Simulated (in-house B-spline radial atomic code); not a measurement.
Ionisation energies along the 13-electron series, configuration [Ne] 3s2 3p1, as differences of self-consistent energies. NIST's values go from ground level to ground level; the uncertainty of those that are theory runs from under 0.1 % in few-electron ions to several per cent in heavy many-electron ones. Computed with an all-electron radial atomic-structure program (B-spline basis): non-relativistic Hartree-Fock, average of the configuration, point nuclei.

For ions that NIST doesn't list, the configuration is carried over from the isoelectronic series.

This level leaves out relativity, spin-orbit splitting included, which matters for heavy ions.

```json
{"ion": "Md88+", "configuration after": "[Ne] 3s2", "ionisation energy (eV)": "12615.5", "IE/(q+1)² (eV)": "1.5927", "-ε less Coulomb ΔSCF (eV)": "0.34571", "tabulated value (eV)": "14800", "tabulated kind": "tabulated theory", "computed minus tabulated (eV)": "-2185"}
{"ion": "No89+", "configuration after": "[Ne] 3s2", "ionisation energy (eV)": "12893.4", "IE/(q+1)² (eV)": "1.5918", "-ε less Coulomb ΔSCF (eV)": "0.34591", "tabulated value (eV)": "15200", "tabulated kind": "tabulated theory", "computed minus tabulated (eV)": "-2307"}
{"ion": "Lr90+", "configuration after": "[Ne] 3s2", "ionisation energy (eV)": "13174.4", "IE/(q+1)² (eV)": "1.5909", "-ε less Coulomb ΔSCF (eV)": "0.34612", "tabulated value (eV)": "15600", "tabulated kind": "tabulated theory", "computed minus tabulated (eV)": "-2426"}
{"ion": "Rf91+", "configuration after": "[Ne] 3s2", "ionisation energy (eV)": "13458.4", "IE/(q+1)² (eV)": "1.5901", "-ε less Coulomb ΔSCF (eV)": "0.34632", "tabulated value (eV)": "16000", "tabulated kind": "tabulated theory", "computed minus tabulated (eV)": "-2542"}
{"ion": "Db92+", "configuration after": "[Ne] 3s2", "ionisation energy (eV)": "13745.4", "IE/(q+1)² (eV)": "1.5892", "-ε less Coulomb ΔSCF (eV)": "0.34651", "tabulated value (eV)": "16400", "tabulated kind": "tabulated theory", "computed minus tabulated (eV)": "-2655"}
{"ion": "Sg93+", "configuration after": "[Ne] 3s2", "ionisation energy (eV)": "14035.4", "IE/(q+1)² (eV)": "1.5884", "-ε less Coulomb ΔSCF (eV)": "0.34671", "tabulated value (eV)": "16800", "tabulated kind": "tabulated theory", "computed minus tabulated (eV)": "-2765"}
{"ion": "Bh94+", "configuration after": "[Ne] 3s2", "ionisation energy (eV)": "14328.5", "IE/(q+1)² (eV)": "1.5876", "-ε less Coulomb ΔSCF (eV)": "0.3469", "tabulated value (eV)": "17300", "tabulated kind": "tabulated theory", "computed minus tabulated (eV)": "-2971"}
{"ion": "Hs95+", "configuration after": "[Ne] 3s2", "ionisation energy (eV)": "14624.6", "IE/(q+1)² (eV)": "1.5869", "-ε less Coulomb ΔSCF (eV)": "0.34708", "tabulated value (eV)": "17700", "tabulated kind": "tabulated theory", "computed minus tabulated (eV)": "-3075"}
{"ion": "Mt96+", "configuration after": "[Ne] 3s2", "ionisation energy (eV)": "14923.7", "IE/(q+1)² (eV)": "1.5861", "-ε less Coulomb ΔSCF (eV)": "0.34726", "tabulated value (eV)": "18200", "tabulated kind": "tabulated theory", "computed minus tabulated (eV)": "-3276"}
{"ion": "Ds97+", "configuration after": "[Ne] 3s2", "ionisation energy (eV)": "15225.9", "IE/(q+1)² (eV)": "1.5854", "-ε less Coulomb ΔSCF (eV)": "0.34744", "tabulated value (eV)": "18600", "tabulated kind": "tabulated theory", "computed minus tabulated (eV)": "-3374"}
{"ion": "Rg98+", "configuration after": "[Ne] 3s2", "ionisation energy (eV)": "15531.0", "IE/(q+1)² (eV)": "1.5846", "-ε less Coulomb ΔSCF (eV)": "0.34762", "tabulated value (eV)": "-", "tabulated kind": "-", "computed minus tabulated (eV)": "-"}
{"ion": "Cn99+", "configuration after": "[Ne] 3s2", "ionisation energy (eV)": "15839.2", "IE/(q+1)² (eV)": "1.5839", "-ε less Coulomb ΔSCF (eV)": "0.34779", "tabulated value (eV)": "-", "tabulated kind": "-", "computed minus tabulated (eV)": "-"}
{"ion": "Fl101+", "configuration after": "[Ne] 3s2", "ionisation energy (eV)": "16464.6", "IE/(q+1)² (eV)": "1.5825", "-ε less Coulomb ΔSCF (eV)": "0.34812", "tabulated value (eV)": "-", "tabulated kind": "-", "computed minus tabulated (eV)": "-"}
{"ion": "Mc102+", "configuration after": "[Ne] 3s2", "ionisation energy (eV)": "16781.9", "IE/(q+1)² (eV)": "1.5819", "-ε less Coulomb ΔSCF (eV)": "0.34829", "tabulated value (eV)": "-", "tabulated kind": "-", "computed minus tabulated (eV)": "-"}
{"ion": "Lv103+", "configuration after": "[Ne] 3s2", "ionisation energy (eV)": "17102.2", "IE/(q+1)² (eV)": "1.5812", "-ε less Coulomb ΔSCF (eV)": "0.34845", "tabulated value (eV)": "-", "tabulated kind": "-", "computed minus tabulated (eV)": "-"}
{"ion": "Ts104+", "configuration after": "[Ne] 3s2", "ionisation energy (eV)": "17425.5", "IE/(q+1)² (eV)": "1.5805", "-ε less Coulomb ΔSCF (eV)": "0.34861", "tabulated value (eV)": "-", "tabulated kind": "-", "computed minus tabulated (eV)": "-"}
{"ion": "Og105+", "configuration after": "[Ne] 3s2", "ionisation energy (eV)": "17751.8", "IE/(q+1)² (eV)": "1.5799", "-ε less Coulomb ΔSCF (eV)": "0.34876", "tabulated value (eV)": "-", "tabulated kind": "-", "computed minus tabulated (eV)": "-"}
```

Cost: 34 timed runs behind this took 0.02 to 0.05 s of wall time each (median 0.04 s), on one thread (processor not recorded).
